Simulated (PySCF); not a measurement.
Fill in the blanks.

Compound: C₃H₁₁PSSi.
Z-matrix (Å and degrees, GFN2-xTB geometry), rows numbered from 1:
```
C 
S   1  1.8115
C   2  1.8135  1   98.99
P   3  1.8666  2  112.82  1    62.50
C   4  1.8508  3   96.76  2   167.74
Si  4  2.2452  3   98.82  2    66.63
H   1  1.0847  2  107.17  3  -178.34
H   1  1.0867  2  109.27  3    62.15
H   1  1.0874  2  108.99  3   -58.75
H   3  1.0916  2  106.10  1  -175.67
H   3  1.0939  2  108.13  1   -58.73
H   5  1.0880  4  108.28  3  -172.38
H   5  1.0897  4  109.02  3    69.63
H   5  1.0891  4  111.82  3   -51.56
H   6  1.4672  4  112.28  3    44.74
H   6  1.4589  4  107.71  3   -77.07
H   6  1.4635  4  105.70  3   164.00
```

```csv
property,level,value
point group of the GFN2-xTB geometry,GFN2-xTB,C1
"rotational constants A, B, C of the GFN2-xTB geometry",GFN2-xTB,?
dipole moment,wB97X-D/def2-SVPD,?
HOMO energy,wB97X-D/def2-SVPD,-8.09 eV
LUMO energy,wB97X-D/def2-SVPD,?
lowest singlet excitation,TDDFT wB97X-D/def2-SVPD,"5.38 eV (230 nm, f = 0.002)"
strongest line among the 8 lowest singlet transitions,TDDFT wB97X-D/def2-SVPD,"S4 at 6.18 eV (201 nm, f = 0.099)"
lowest triplet excitation (Tamm–Dancoff),TDA wB97X-D/def2-SVPD,?
static isotropic polarisability,wB97X-D/def2-SVPD,112.2 au
electronic spatial extent ⟨r²⟩ about the centre of nuclear charge,wB97X-D/def2-SVPD,?
13C chemical shifts (computed TMS as zero) by class,GIAO PBE0/pcSseg-1,?
1H chemical shifts (computed TMS as zero) by class,GIAO PBE0/pcSseg-1,"3.89 (H15/H16/H17), 2.64 (H10/H11), 2.24 (H7/H8/H9), 1.18 (H12/H13/H14) ppm"
"isotropic shieldings of nuclei other than C and H, by class",GIAO PBE0/pcSseg-1,?
```

The electronic properties come from PySCF, for the isolated species, density fitting. One conformer (not necessarily the lowest) at the GFN2-xTB geometry, without solvent or vibrations. NMR classes are plain means over equivalent atoms (diastereotopic ones count apart unless rotation or inversion swaps them), as if these changed places fast; in this geometry the members of some classes differ.

Question: Give the rotational constants A, B, C of the GFN2-xTB geometry.

Answer: 2.569, 1.155, 0.963 GHz.

Question: The lowest triplet excitation (Tamm–Dancoff)?

Answer: 5.00 eV.

Question: The electronic spatial extent ⟨r²⟩ about the centre of nuclear charge?

Answer: 1337 bohr².

Question: Give the 13C chemical shifts (computed TMS as zero) by class.

Answer: 38.8 (C3), 20.9 (C1), 10.5 (C5) ppm.

Question: Give the isotropic shieldings of nuclei other than C and H, by class.

Answer: 420 (Si6), 460 (P4), 559 (S2) ppm.

Question: The dipole moment?

Answer: 1.48 D.

Question: Give the LUMO energy.

Answer: 1.80 eV.

No computed singlet falls in the visible range (750 to 380 nm, 1.65 to 3.26 eV); S1 lies 2.12 eV above its blue end. The principal polarisabilities are 97.2, 112.2 and 127.1 au; their mean is the isotropic value. The largest Löwdin shares of the HOMO are 0.52 on S2, 0.17 on P4, 0.10 on C3 and 0.08 on C1. The dipole equals about 5.0 × 10⁻³⁰ C·m (1 D = 3.33564 × 10⁻³⁰ C·m). The polarisability is 16.62 Å³ as a volume (1 au = 0.148185 Å³), or 1.52 au for each of the 74 electrons. In wavenumbers S1 is 43400 cm⁻¹ (1 eV = 8065.54 cm⁻¹).

Wall time of the runs with 17 atoms in the input: TDDFT wB97X-D/def2-SVPD, 44 s on one thread of Arm Neoverse V1; PBE0/pcSseg-1 NMR shielding, 68 s on one thread (processor not recorded). This isn't a like-for-like benchmark. Some hosts were shared with other jobs, which can slow a run.
